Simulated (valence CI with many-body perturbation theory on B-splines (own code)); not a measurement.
## Level structure of Hs⁷⁵⁺

Computed by relativistic CI+MBPT: five valence electrons over a frozen Dirac-Fock core [Ar] 3d10, a basis of 9 s, 9 p, 8 d, 6 f, 3 g, 1 h functions for each j, with the one-electron correlation potential Σ1 (screened to all orders), the two-electron term Σ2, the three-electron term Σ3, Breit, model QED; selected single and double excitations, second order for the rest (own B-spline code, finite nucleus).

The last digits are not significant, and no measured levels were compared; by estimate large intervals hold to a few tenths of a per cent, small ones and those within an open d or f shell to about a per cent. Among the levels kept, up to 560 cm⁻¹ of a level comes from second order outside the variational space, and about a tenth of that is noise between levels of different J, which matters for small intervals.

Levels 1 to 45 of 62, with energies above the lowest level, (4s^2 4p1/2^2 4p3/2) J=3/2. "Leading %" is the weight of the configuration and term that name the level; weights of strongly mixed levels are sums over their largest components and can fall short. In the jj column 3d3/2^4 stands for four electrons in 3d with j = 3/2. Lifetimes count E1, E2, E3, M1 and M2 decay at the calculated energies, and are blank where another channel may lead or the interval is too uncertain; long ones can be off by a factor of two.

```csv
No.,Configuration,Term,J,E (eV),Leading %,Lifetime,Leading jj
1,4s²4p³,²P°,3/2,0.0,49,,4s^2 4p1/2^2 4p3/2 (100 %)
2,4s²4p²4d,²D,3/2,282.6,43,14.1 ps,4s^2 4p1/2^2 4d3/2 (100 %)
3,4s²4p²4d,²D,5/2,437.9,36,579 fs,4s^2 4p1/2^2 4d5/2 (100 %)
4,4s²4p²4f,²F°,5/2,739.3,38,782 fs,4s^2 4p1/2^2 4f5/2 (95 %)
5,4s²4p³,⁴S°,3/2,754.1,55,262 ps,4s^2 4p1/2 4p3/2^2 (100 %)
6,4s²4p³,²D°,5/2,763.7,95,10.2 ps,4s^2 4p1/2 4p3/2^2 (95 %)
7,4s²4p³,²P°,1/2,774.5,100,389 ps,4s^2 4p1/2 4p3/2^2 (100 %)
8,4s²4p²4f,²F°,7/2,789.9,38,1.52 ps,4s^2 4p1/2^2 4f7/2 (100 %)
9,4s4p⁴,⁴P,5/2,955.5,66,280 fs,4s 4p1/2^2 4p3/2^2 (97 %)
10,4s4p⁴,²S,1/2,981.6,62,112 fs,4s 4p1/2^2 4p3/2^2 (94 %)
11,4s4p⁴,²P,3/2,983.2,47,61.0 fs,4s 4p1/2^2 4p3/2^2 (89 %)
12,4s²4p²4d,⁴F,5/2,1034.3,46,18.7 ps,4s^2 4p1/2 4p3/2 4d3/2 (99 %)
13,4s²4p²4d,⁴F,3/2,1036.1,40,632 fs,4s^2 4p1/2 4p3/2 4d3/2 (98 %)
14,4s²4p²4d,⁴D,1/2,1036.2,80,19.3 ps,4s^2 4p1/2 4p3/2 4d3/2 (99 %)
15,4s²4p²4d,²G,7/2,1043.6,57,67.5 ps,4s^2 4p1/2 4p3/2 4d3/2 (99 %)
16,4s²4p²4d,²D,5/2,1069.3,38,32.3 fs,4s^2 4p1/2 4p3/2 4d3/2 (98 %)
17,4s²4p²4d,²D,3/2,1073.7,36,21.6 fs,4s^2 4p1/2 4p3/2 4d3/2 (91 %)
18,4s²4p²4d,²P,1/2,1074.8,39,27.7 fs,4s^2 4p1/2 4p3/2 4d3/2 (95 %)
19,4s²4p²4d,⁴D,7/2,1176.1,49,167 ps,4s^2 4p1/2 4p3/2 4d5/2 (100 %)
20,4s²4p²4d,²G,9/2,1186.0,65,1.04 ns,4s^2 4p1/2 4p3/2 4d5/2 (100 %)
21,4s²4p²4d,²P,3/2,1188.5,48,770 fs,4s^2 4p1/2 4p3/2 4d5/2 (99 %)
22,4s²4p²4d,²F,5/2,1191.8,39,812 fs,4s^2 4p1/2 4p3/2 4d5/2 (99 %)
23,4s²4p²4d,⁴P,5/2,1206.7,42,272 fs,4s^2 4p1/2 4p3/2 4d5/2 (98 %)
24,4s²4p²4d,²F,7/2,1210.1,68,326 fs,4s^2 4p1/2 4p3/2 4d5/2 (99 %)
25,4s²4p²4d,²D,3/2,1214.5,60,484 fs,4s^2 4p1/2 4p3/2 4d5/2 (99 %)
26,4s²4p²4d,²P,1/2,1216.4,55,401 fs,4s^2 4p1/2 4p3/2 4d5/2 (99 %)
27,4s4p³4d,⁴D°,5/2,1234.8,29,4.79 ps,4s 4p1/2^2 4p3/2 4d3/2 (98 %)
28,4s4p³4d,⁴D°,3/2,1235.6,29,1.25 ps,4s 4p1/2^2 4p3/2 4d3/2 (98 %)
29,4s4p³4d,⁴P°,1/2,1236.4,48,6.85 ps,4s 4p1/2^2 4p3/2 4d3/2 (99 %)
30,4s4p³4d,²F°,7/2,1244.3,26,4.83 ps,4s 4p1/2^2 4p3/2 4d3/2 (98 %)
31,4s4p³4d,²D°,3/2,1259.9,34,111 fs,4s 4p1/2^2 4p3/2 4d3/2 (93 %)
32,4s4p³4d,²F°,5/2,1267.2,36,55.9 fs,4s 4p1/2^2 4p3/2 4d3/2 (96 %)
33,4s4p³4d,⁴D°,1/2,1268.7,44,68.5 fs,4s 4p1/2^2 4p3/2 4d3/2 (95 %)
34,4s²4p4d²,⁴G°,5/2,1323.7,48,79.9 fs,4s^2 4p1/2 4d3/2^2 (95 %)
35,4s²4p4d²,²P°,1/2,1355.7,47,33.2 fs,4s^2 4p1/2 4d3/2^2 (95 %)
36,4s²4p4d²,²D°,3/2,1363.3,40,17.8 fs,4s^2 4p1/2 4d3/2^2 (93 %)
37,4s4p³4d,⁴F°,9/2,1374.0,51,12.4 ps,4s 4p1/2^2 4p3/2 4d5/2 (98 %)
38,4s4p³4d,²D°,5/2,1390.7,29,270 fs,4s 4p1/2^2 4p3/2 4d5/2 (98 %)
39,4s4p³4d,⁴D°,7/2,1398.5,31,378 fs,4s 4p1/2^2 4p3/2 4d5/2 (96 %)
40,4s4p³4d,²D°,3/2,1401.3,37,286 fs,4s 4p1/2^2 4p3/2 4d5/2 (96 %)
41,4s4p³4d,⁴D°,7/2,1409.2,32,80.6 fs,4s 4p1/2^2 4p3/2 4d5/2 (93 %)
42,4s4p³4d,²P°,1/2,1419.1,50,460 fs,4s 4p1/2^2 4p3/2 4d5/2 (98 %)
43,4s4p³4d,²P°,3/2,1422.5,32,82.0 fs,4s 4p1/2^2 4p3/2 4d5/2 (93 %)
44,4s4p³4d,²D°,5/2,1426.7,35,82.3 fs,4s 4p1/2^2 4p3/2 4d5/2 (93 %)
45,4s²4p4d²,⁴G°,7/2,1468.3,44,999 fs,4s^2 4p1/2 4d3/2 4d5/2 (85 %)
```

The ionisation energy to 4s²4p² ³P0 of the next ion comes out as 5977.5 eV (NIST: 5980 ± 100 eV (theoretical)). All 62 levels together are meant to be complete up to 1530.2 eV.

Timing: the run behind this took 4.3 min of wall time on one thread of Arm Neoverse V1. The host was shared with other jobs, which can slow a run.
